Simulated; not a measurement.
Species: K4+. Configuration: [Ne] 3s2 3p3. All-electron calculation, Dirac Kohn-Sham, LDA (Slater exchange, VWN5 correlation), spin-unpolarised, spherical densities, finite nucleus; open shells are shared between the two j in proportion to 2j + 1; Fermi nuclear charge, rms radius 3.4349 fm. Program: a radial shooting solver on a logarithmic mesh with Libxc functionals.

Normalised radial functions P(r) = r R(r) (large component), r in bohr:

r	2p1/2
0.004207	0.0045
0.005348	0.0069
0.006744	0.0106
0.008505	0.0162
0.01073	0.0247
0.01353	0.0377
0.0172	0.0580
0.02169	0.0875
0.02735	0.1309
0.03449	0.1935
0.04349	0.2816
0.05529	0.4069
0.06973	0.5666
0.08794	0.7654
0.1109	0.9962
0.141	1.2472
0.1778	1.4647
0.2242	1.6083
0.2828	1.6288
0.3566	1.4976
0.4533	1.2146
0.5717	0.8592
0.721	0.5119
0.9093	0.2472
1.147	0.0921
1.458	0.0236
1.838	0.0042
2.318	0.0005
2.924	0.0000
3.687	0.0000

2p1/2: eigenvalue -345.67 eV, 0 radial nodes, <r> = 0.348 bohr, 90 % of the charge inside 0.576 bohr.

The run behind this took 0.05 s on one thread (processor not recorded).
